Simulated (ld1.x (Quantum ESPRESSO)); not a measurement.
## Pseudopotential generation for promethium (Pm): PAW, PBE, scalar-relativistic.

ld1.x (Quantum ESPRESSO) 7.5 was run on this input:

```
&input
   title='Pm', zed=61., rel=1, dft='PBE', iswitch=3,
   config='[Xe] 4f5 5d0 6s2 6p0',
   nld=4, rlderiv=4.35, eminld=-4.0, emaxld=5.0, deld=0.02
 /
 &inputp
   pseudotype=3, lpaw=.true., tm=.true., lloc=-1, rcloc=2.70,
   nlcc=.true., new_core_ps=.true.,
   which_augfun='PSQ', rmatch_augfun=1.45,
   file_pseudopw='Pm.UPF', file_wfcaegen='ae.wfc', file_wfcncgen='nc.wfc', file_beta='beta', file_chi='chi', file_wfcusgen='us.wfc'
 /
8
6S  1  0   2.00   0.00  2.25  3.10  0.0
6S  1  0   0.00   4.00  2.25  3.10  0.0
5P  2  1   6.00   0.00  2.25  2.75  0.0
6P  3  1   0.00   0.00  2.25  2.75  0.0
5D  3  2   0.00   0.00  3.20  4.00  0.0
5D  3  2   0.00   0.35  3.20  4.00  0.0
4F  4  3   5.00   0.00  1.30  1.65  0.0
4F  4  3   0.00   0.20  1.30  1.65  0.0
 &test
   configts(1)='4f5 5p6 5d0 6s2 6p0'
 /
```

Command:

```bash
ld1.x < Pm.in > Pm.out
```

Output (shortened: banner, matrices, multipoles, cross overlaps and the repeated all-electron block are left out):

```
[... start of the log left out ...]

     Q pseudized with Bessel functions
     Expected ecutrho=     285.0537 due to l1=  3   l2=  3

     Estimated PAW energy = -534.280490 Ryd

     ------------------- End of pseudopotential generation -------------------

     Computing logarithmic derivative in   4.35096

       Warning: n=1, l=0 expected 0 nodes, found 1
       Setting wfc to zero for this iteration
       (This warning will only be printed once per wavefunction)

       Zero norm: self consistency problem; state:  4 (l=  0, j=0.0)

       Warning: n=4, l=3 expected 0 nodes, found 1
       Setting wfc to zero for this iteration
       (This warning will only be printed once per wavefunction)

       Zero norm: self consistency problem; state:  1 (l=  3, j=0.0)

       Warning: n=2, l=1 expected 0 nodes, found 1
       Setting wfc to zero for this iteration
       (This warning will only be printed once per wavefunction)

       Zero norm: self consistency problem; state:  4 (l=  0, j=0.0)

 %%%%%%%%%%%%%%%%%%%%%%%%%%%%%%%%%%%%%%%%%%%%%%%%%%%%%%%%%%%%%%%%%%%%%%%%%%%%%%
     Error in routine new_paw_hamiltonian (1):
     negative rho
 %%%%%%%%%%%%%%%%%%%%%%%%%%%%%%%%%%%%%%%%%%%%%%%%%%%%%%%%%%%%%%%%%%%%%%%%%%%%%%

     stopping ...
```

The run stopped because the pseudo-density turned negative during the self-consistent test, most likely because a state had been found with a wrong node count and its wave set to zero before.

The run took about 0.55 s on one core of a shared server CPU.
